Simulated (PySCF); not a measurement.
# Input and output

[BiCl4]− (singlet). PySCF 2.14.0, RKS BP86, Bi def2-SVP with ECP60, Cl def2-SVP; non-relativistic Hamiltonian with scalar-relativistic core potentials where named; density fitting; no spin-orbit coupling. The geometry is an unrelaxed template.

```python
mol = gto.M(atom='''
Bi     0.00000     0.00000     0.00000
Cl     1.42820     1.42820     1.42820
Cl    -1.42820    -1.42820     1.42820
Cl     1.42820    -1.42820    -1.42820
Cl    -1.42820     1.42820    -1.42820''',
    basis={'Bi': 'def2-SVP', 'Cl': 'def2-SVP'},
    ecp={'Bi': 'def2-SVP'},
    charge=-1, spin=0)
mf = dft.RKS(mol, xc='B88,P86')
mf.grids.atom_grid = (50, 194)
mf = mf.density_fit()  # fitting sets: Bi def2-universal-JKFIT, Cl def2-universal-JKFIT
mf.conv_tol = 1e-08; mf.max_cycle = 55
mf.kernel(dm0)  # dm0: free metal ions and neutral atoms
```

Run from Python with OMP_NUM_THREADS=2; the lines above give its settings. Where DIIS fails, smearing, a level shift and second-order steps follow.
It took 2.3 s on 2 threads of Arm Neoverse V2, on a shared host, peak memory 0.38 GiB.

Task: Where do the frontier levels lie, over both spins?

Result: HOMO -1.26 eV, LUMO 2.83 eV. 

Task: What are the Mulliken charges and spins?

Result: 
```
atom  charge (e)  spin (e)
 Bi1       0.800     0.000
 Cl2      -0.450     0.000
 Cl3      -0.450     0.000
 Cl4      -0.450     0.000
 Cl5      -0.450     0.000
```
